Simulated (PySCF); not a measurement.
CHF, SMILES [CH]F (connectivity only; charge and spin as stated), neutral, multiplicity 1. Heavy atoms are numbered as in [CH:1][F:2]. Hydrogens are named by the atom that carries them.

Geometry: B3LYP-D3(BJ)/def2-TZVPD. The isomer is the one that the SMILES or the coordinates give; other isomers of the formula were not compared.

Computed with PySCF with HF/def2-TZVPD.

ESP charges are fitted to the potential on shells at 1.4 to 2.0 van der Waals radii. Atomic charges (e), one atom of each kind:

```
atom     ESP fit    IAO  meta-Löwdin
-------  -------  -----  -----------
C1 (CH)    -0.27   0.15         0.16
F2          0.01  -0.27        -0.25
H on C1     0.26   0.11         0.08
```
